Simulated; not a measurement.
Isolated molecules relaxed with PBE0-D4/def2-TZVP; ΔE leaves out vibrations. CCSD(T)/CBS adds triple-zeta CCSD(T) − MP2 to the extrapolated MP2 energy (def2 sets, frozen cores). Functionals use def2-TZVPP. B3LYP here is the variant with VWN-RPA as its local correlation; programs differ in this. One conformer a species, not always the lowest.

Consider the ligand exchange at the Si–C bond: `CC1(F)C=C1[SiH3]` + `OCS[SiH3]` → `[SiH3]OCS[SiH3]` + `CC1(F)C=C1`.

| species | B3LYP-D4 energy (Eh) |
| --- | --- |
| `CC1(F)C=C1[SiH3]` | -546.04508 |
| `OCS[SiH3]` | -804.75757 |
| `[SiH3]OCS[SiH3]` | -1095.52098 |
| `CC1(F)C=C1` | -255.30441 |

(1) Work out ΔE.

Largest T1 diagnostic among the species: 0.012.

## Answers

(1) ΔE = (-1095.52098) + (-255.30441) − (-546.04508) − (-804.75757) = -0.02274 Eh = -0.62 eV. CCSD(T)/CBS gives -0.61 eV.

From PBE to PBE0 (25 % exact exchange), in def2-TZVPP and without D4, ΔE moves by −0.06 eV. In def2-TZVPP, CCSD(T) changes the Hartree–Fock value by +0.14 eV (the triples alone add +0.03 eV) and MP2 changes it by +0.13 eV.

Wall-clock times of runs on species here (10 to 13 atoms): PBE0-D4/def2-TZVPP single point (4 runs), 2.7 to 4.8 s each; PBE0-D4/def2-TZVP vibrational analysis (3 runs), 2.4 to 3.4 min each. They ran on 2 to 4 threads of Arm Neoverse V1 or Intel Xeon at 2.6 GHz (where recorded). Some hosts were shared, and the program was a development build.
